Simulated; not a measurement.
Question: Cn, configuration [Rn] 5f14 6d10 7s2 (a chosen configuration; the ground configuration is not known). All-electron calculation, Dirac Kohn-Sham, LDA (Slater exchange, Perdew-Wang correlation), spin-unpolarised, spherical densities, finite nucleus; Fermi nuclear charge, rms radius 6.07 fm (estimated from 0.836 A^(1/3) + 0.57 fm). Program: a radial shooting solver on a logarithmic mesh with Libxc functionals. Some entries of the table are withheld. Estimate them.

orbital,occ.,eigenvalue (Ry),<r^2> (bohr^2)
1s1/2,2,-14052.89,0.0001412
2s1/2,2,-2854.436,0.002003
2p1/2,2,-2784.642,0.001286
2p3/2,4,-1988.759,0.002434
3s1/2,2,-763.9898,0.01325
3p1/2,2,-728.9235,0.01154
3p3/2,4,-536.6368,0.01751
3d3/2,4,-480.5440,0.01281
3d5/2,6,-447.6488,0.01432
4s1/2,2,-217.5533,0.05966
4p1/2,2,-200.2374,0.05773
4p3/2,4,-145.4878,0.08186
4d3/2,4,-118.2521,0.07766
4d5/2,6,-109.4045,0.08451
4f5/2,6,-73.63007,0.07236
4f7/2,8,-71.02806,0.07536
5s1/2,2,-56.05768,0.2305
5p1/2,2,-48.28122,0.2387
5p3/2,4,-32.55584,0.3356
5d3/2,4,-21.16456,0.3791
5d5/2,6,-18.94015,0.4136
6s1/2,2,-9.91472,0.9647
6p1/2,2,-7.11718,1.104
5f5/2,6,-5.53204,0.5755
5f7/2,8,-5.06680,0.6043
6p3/2,4,-3.87803,1.702
6d3/2,4,(1),(2)
7s1/2,2,-0.70504,6.879
6d5/2,6,(3),(4)
7p1/2,0,-0.21672,12.54
7p3/2,0,-0.04922,30.96

Answer: 
(1) 6d3/2 eigenvalue (Ry): -0.76572
(2) 6d3/2 <r^2> (bohr^2): 3.237
(3) 6d5/2 eigenvalue (Ry): -0.53025
(4) 6d5/2 <r^2> (bohr^2): 3.939

Cost: the calculation behind this took 0.25 s on one thread (processor not recorded).
